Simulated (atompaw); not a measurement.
## plutonium (Pu): one change to a PAW (atompaw) potential, before and after

plutonium, PAW, made with atompaw 4.2.0.5 (LDA (PW92), scalar-relativistic). Core [Xe] 4f14 5d10, reference 5f5 6s2 6p6 6d1 7s2 7p0. Waves: 6s (bound): rc 2.35 bohr; 7s (bound): rc 3.00 bohr; 6p (bound): rc 1.85 bohr; 7p (bound, empty): rc 3.00 bohr; 6d (bound): rc 3.00 bohr; 6d channel at 0.85 Ry: rc 3.00 bohr; 5f (bound): rc 3.00 bohr; 5f channel at 0.95 Ry: rc 1.30 bohr. Local part: bessel scheme, radius 2.20 bohr. Core correction: smooth core density matched at 2.05 bohr. Augmentation charge: besselshape compensation charge, radius 2.30 bohr; PAW radius 3.00 bohr; waves and projectors: custom polynom vanderbiltortho.

Change: wave 6p (bound): rc 1.85 bohr becomes 6p (bound): rc 2.00 bohr.

Cutoffs: the cutoffs (Ry, on a coarse ladder) from which the occupation-weighted sum of valence levels, in a spherical-Bessel basis at the reference potential, stays within 10 and 1 mRy of its value at 400 Ry; they do not see the model core or the augmentation charge, which bear on the density cutoff.

Q: What does the change do?

A: The potential gets softer (21 Ry and 35 Ry → 15 Ry and 25 Ry); neither file shows a bound ghost.

```csv
quantity,base,changed
"cutoff, loose",21 Ry,15 Ry
"cutoff, tight",35 Ry,25 Ry
loose cutoff by channel (10 mRy a level),"s 8 Ry, p 10 Ry, d 8 Ry, f 12 Ry","s 8 Ry, p 12 Ry, d 8 Ry, f 12 Ry"
bound ghosts,none,none
s: phases at 3.01 bohr within 0.05 rad from the reference energy up to (Ry; the scan ends near 5),3.8,3.8
p: phases at 3.01 bohr within 0.05 rad from the reference energy up to (Ry; the scan ends near 5),to the end of the scan,to the end of the scan
d: phases at 3.01 bohr within 0.05 rad from the reference energy up to (Ry; the scan ends near 5),to the end of the scan,to the end of the scan
f: phases at 3.01 bohr within 0.05 rad from the reference energy up to (Ry; the scan ends near 5),4.5,4.5
lowest overlap eigenvalue by channel,"s 0.50, p 0.56, d 0.94, f 0.71","s 0.50, p 0.57, d 0.94, f 0.71"
```

 The cutoffs see the waves, projectors and local potential, not the compensation charge or the core.

Two timed runs behind this took 19 s of wall time each, on one thread (processor not recorded).
